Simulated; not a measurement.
Results of a calculation; reference values are marked as such.
Sr2+, 36 electrons, occupied as [Kr].

Level of theory: scalar-relativistic Kohn-Sham, AM05, spin-polarised, spherical densities, finite nucleus; Fermi nuclear charge, rms radius 4.224 fm (a radial shooting solver on a logarithmic mesh with Libxc functionals).

Energy parts (hartree):
total: -3175.35116
kinetic: 3255.41242
electron-nucleus: -7632.44979
Hartree: 1302.77476
exchange-correlation: -101.08856

Orbitals (lengths in bohr, moments of r in powers of bohr; <r^-3> diverges for s and p1/2; r(max) is where P^2 peaks):
orbital,occ.,eigenvalue (hartree),<r^-3>,<1/r>,r(max),<r^4>
1s,2,-585.3590,-,38.95,0.02556,0.00001107
2s,2,-79.72526,-,8.693,0.1453,0.002130
2p,6,-70.93552,1800,8.491,0.1161,0.001532
3s,2,-12.74992,-,2.915,0.4363,0.1220
3p,6,-9.91410,279.0,2.761,0.4310,0.1406
3d,10,-5.22312,35.28,2.508,0.3759,0.1873
4s,2,-2.00929,-,0.9944,1.189,6.609
4p,6,-1.34109,31.89,0.8577,1.323,12.11

The highest occupied level is 4p at -36.493 eV. The electron density at the nucleus is 6.175e+04 e/bohr^3 (large components only). For comparison, the ionisation energy in NIST's Atomic Spectra Database is 42.884 eV (measured). In exact Kohn-Sham theory the highest level is minus the ionisation energy, but local and semilocal functionals leave it too shallow, through self-interaction and a potential that decays too fast; potentials with the right tail come closer.

The calculation behind this needed 0.16 s of wall time on one thread (processor not recorded).
